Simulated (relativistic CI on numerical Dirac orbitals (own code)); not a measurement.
Electric-dipole transitions in Rg37+

Computed by Dirac-Coulomb-Breit CI, orbitals from a KLI potential per configuration, model QED (radiative potential, 1s self-energy scaled to tabulated hydrogen-like ionisation energies up to Z = 110 and extrapolated), unscaled Slater integrals (own radial code, finite nucleus).

Configuration list (outside the closed core [Kr] 4d10 4f14): 5s2 5p6 5d6, 5s2 5p6 5d5 5f, 5s2 5p5 5d7, 5s2 5p6 5d5 5g, 5s2 5p6 5d5 6s, 5s2 5p5 5d6 5f, 5s 5p6 5d7, 5s2 5p6 5d4 5f 6s, 5s2 5p6 5d5 6p, 5s2 5p5 5d6 5g, 5s 5p6 5d6 5f, 5s2 5p6 5d4 6s 6p, 5s2 5p6 5d5 7s, 5s 5p6 5d6 6s, 5p6 5d7 6p, 5s2 5p6 5d4 6s2, 5s2 5p6 5d3 5f 6s2, 5s2 5p6 5d3 5g 6s2, 5s2 5p5 5d4 5f 6s2, 5p6 5d8, 5p5 5d9, 5p5 5d8 5f. Double excitations out of closed p, d and f shells are left out; levels of such configurations are missing from the list, as are those of other unlisted configurations, and high levels can miss mixing partners. These lack a partner that the ground configuration has and come out too high: 5s2 5p5 5d6 5g.

| λ vac (Å) | Lower | Upper | A (s⁻¹) | E lower (cm⁻¹) | E upper (cm⁻¹) |
| --- | --- | --- | --- | --- | --- |
| 45.202 | 5s2 5p6 5d6 5D_4 [5] | 5s2 5p6 5d5 5f 3G°_5 [395] | 1.23e+12 | 275124 | 2487421 |
| 45.512 | 5s2 5p6 5d6 3F_4 [1] | 5s2 5p6 5d5 5f 3F°_4 [199] | 5.54e+12 | 0 | 2197200 |
| 45.518 | 5s2 5p6 5d6 5D_3 [4] | 5s2 5p6 5d5 5f 5D°_2 [387] | 5.17e+12 | 272942 | 2469885 |
| 45.524 | 5s2 5p6 5d6 3F_4 [1] | 5s2 5p6 5d5 5f 3H°_5 [198] | 8.19e+11 | 0 | 2196630 |
| 45.531 | 5s2 5p6 5d6 3G_5 [7] | 5s2 5p6 5d5 5f 3H°_6 [400] | 6.22e+12 | 297659 | 2493942 |
| 45.547 | 5s2 5p6 5d6 3F_4 [1] | 5s2 5p5 5d7 3F°_4 [196] | 2.95e+12 | 0 | 2195542 |
| 45.557 | 5s2 5p6 5d6 3H_6 [8] | 5s2 5p6 5d5 5f 3H°_6 [400] | 2.51e+12 | 298868 | 2493942 |
| 45.557 | 5s2 5p6 5d6 3P_2 [2] | 5s2 5p6 5d5 5f 3D°_3 [214] | 7.88e+12 | 21627 | 2216694 |
| 45.563 | 5s2 5p6 5d6 3P_2 [2] | 5s2 5p6 5d5 5f 3P°_1 [213] | 7.86e+12 | 21627 | 2216406 |
| 45.565 | 5s2 5p6 5d6 5D_3 [4] | 5s2 5p6 5d5 5f 3G°_4 [384] | 1.65e+12 | 272942 | 2467599 |
| 45.608 | 5s2 5p6 5d6 3F_4 [1] | 5s2 5p6 5d5 5f 3G°_5 [195] | 7.09e+12 | 0 | 2192617 |
| 45.611 | 5s2 5p6 5d6 5D_4 [5] | 5s2 5p6 5d5 5f 3G°_4 [384] | 3.96e+12 | 275124 | 2467599 |
| 45.621 | 5s2 5p6 5d6 5D_1 [6] | 5s2 5p6 5d5 5f 3D°_2 [392] | 5.23e+12 | 287863 | 2479825 |
| 45.655 | 5s2 5p6 5d6 3P_2 [2] | 5s2 5p6 5d5 5f 3D°_2 [210] | 7.12e+12 | 21627 | 2211959 |
| 45.663 | 5s2 5p6 5d6 5D_3 [4] | 5s2 5p6 5d5 5f 5D°_3 [383] | 2.43e+12 | 272942 | 2462892 |
| 45.667 | 5s2 5p6 5d6 3G_5 [7] | 5s2 5p6 5d5 5f 3G°_5 [395] | 2.69e+12 | 297659 | 2487421 |
| 45.677 | 5s2 5p6 5d6 3G_5 [7] | 5s2 5p6 5d5 5f 3F°_4 [394] | 1.33e+12 | 297659 | 2486943 |
| 45.693 | 5s2 5p6 5d6 3F_4 [1] | 5s2 5p6 5d5 5f 3D°_3 [193] | 7.09e+12 | 0 | 2188524 |
| 45.709 | 5s2 5p6 5d6 5D_4 [5] | 5s2 5p6 5d5 5f 5D°_3 [383] | 3.99e+12 | 275124 | 2462892 |
| 45.712 | 5s2 5p6 5d6 3P_0 [3] | 5s2 5p6 5d5 5f 3D°_1 [243] | 7.85e+12 | 78919 | 2266515 |
| 45.875 | 5s2 5p6 5d6 3G_5 [7] | 5s2 5p6 5d5 5f 3H°_5 [391] | 2.35e+12 | 297659 | 2477512 |
| 46.003 | 5s2 5p6 5d6 5D_4 [5] | 5s2 5p6 5d5 5f 3G°_5 [376] | 4.03e+12 | 275124 | 2448888 |
| 46.267 | 5s2 5p6 5d6 3G_5 [7] | 5s2 5p6 5d5 5f 3H°_6 [382] | 1.70e+12 | 297659 | 2459049 |
| 46.284 | 5s2 5p6 5d6 5D_3 [4] | 5s2 5p6 5d5 5f 3F°_4 [367] | 1.73e+12 | 272942 | 2433520 |
| 46.292 | 5s2 5p6 5d6 3H_6 [8] | 5s2 5p6 5d5 5f 3H°_6 [382] | 4.24e+12 | 298868 | 2459049 |
| 46.318 | 5s2 5p6 5d6 5D_3 [4] | 5s2 5p6 5d5 5f 3F°_3 [366] | 2.41e+12 | 272942 | 2431947 |
| 46.511 | 5s2 5p6 5d6 3H_6 [8] | 5s2 5p6 5d5 5f 3G°_5 [376] | 1.57e+12 | 298868 | 2448888 |
| 46.820 | 5s2 5p6 5d6 3G_5 [7] | 5s2 5p6 5d5 5f 3F°_4 [367] | 1.70e+12 | 297659 | 2433520 |
| 49.984 | 5s2 5p6 5d6 3H_6 [8] | 5s2 5p6 5d5 5f 3G°_5 [269] | 1.11e+12 | 298868 | 2299520 |
| 56.084 | 5s2 5p6 5d6 3F_4 [1] | 5s2 5p6 5d5 5f 3G°_5 [55] | 4.15e+11 | 0 | 1783026 |

Terms are leading LS components. Brackets give the number of a level in order of energy, since labels repeat. The list gives strong lines, with weight on those to low levels, without lines whose two gauges differ by over a factor of 2.5, among the lowest 400 of 10701 levels, so that lines to higher ones, which can be the strongest, are missing. Levels whose partners in the same complex of configurations lie outside the list can be far off, and so can their lines. Rates are taken at the computed energies, electric ones in the length gauge.

At this charge energies of transitions that change n are usually good to better than 1 %, and those within a shell (Δn = 0) to a few per cent. Terms inside the open d or f shell come out 10 to 20 % too wide with unscaled integrals.

LS names give the leading component of a level, which can be under half, so a name can repeat, a term be missing and a line seem to break the LS rules.

Cost: the calculation behind this took 11 s (wall time) on one thread of Intel Xeon 6975P-C (Granite Rapids). The host was shared with other jobs, which can slow a run.
